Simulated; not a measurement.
Consider the formal exchange of groups at a B–F bond: `FBS` + `CCF` → `FCCBS` + H–F.

Computed with an electronic-structure code on PBE0-D4/def2-TZVP structures; ΔE is electronic, products minus reactants. CCSD(T)/CBS adds triple-zeta CCSD(T) − MP2 to the extrapolated MP2 energy (def2 sets, frozen cores). This one scheme is used for every species. Functionals use def2-TZVPP. B3LYP here is the variant with VWN-RPA as its local correlation; programs differ in this. Each species was taken in one conformer, which may not be the lowest.

**Question.** Is it downhill or uphill in electronic energy at CCSD(T)/CBS, and by how much? (An estimate is asked.)

**Answer.** The calculation gave: Uphill: ΔE = +1.27 eV.

**Question.** What do these levels give: PBE0-D4, B3LYP-D4, HF/def2-TZVPP, SCS-MP2/def2-TZVPP, MP2/def2-QZVPP, MP2/CBS(def2)? (An estimate is asked.)

**Answer.** The calculation gave: PBE0-D4 1.29, B3LYP-D4 1.39, HF/def2-TZVPP 1.58, SCS-MP2/def2-TZVPP 1.35, MP2/def2-QZVPP 1.26, MP2/CBS(def2) 1.24 eV.

Largest T1 diagnostic among the species: 0.014.

The D4 term adds −0.09 eV with B3LYP and −0.05 eV with PBE0; it sums over pairs of atoms, weighted by their polarisabilities, and B3LYP, whose exchange is more repulsive, gets the larger term. In def2-TZVPP, CCSD(T) changes the Hartree–Fock value by −0.27 eV (the triples alone add −0.03 eV) and MP2 changes it by −0.30 eV.

Wall-clock times of runs on species here (2 to 11 atoms): PBE0-D4/def2-TZVPP single point (4 runs), 0.15 to 2.9 s each on 2 to 4 threads; CCSD(T)/def2-QZVPP single point (2 runs), 0.75 s to 3.1 min each on 2 threads. The processor was Arm Neoverse V1 (where recorded). Some hosts were shared, and the program was a development build.
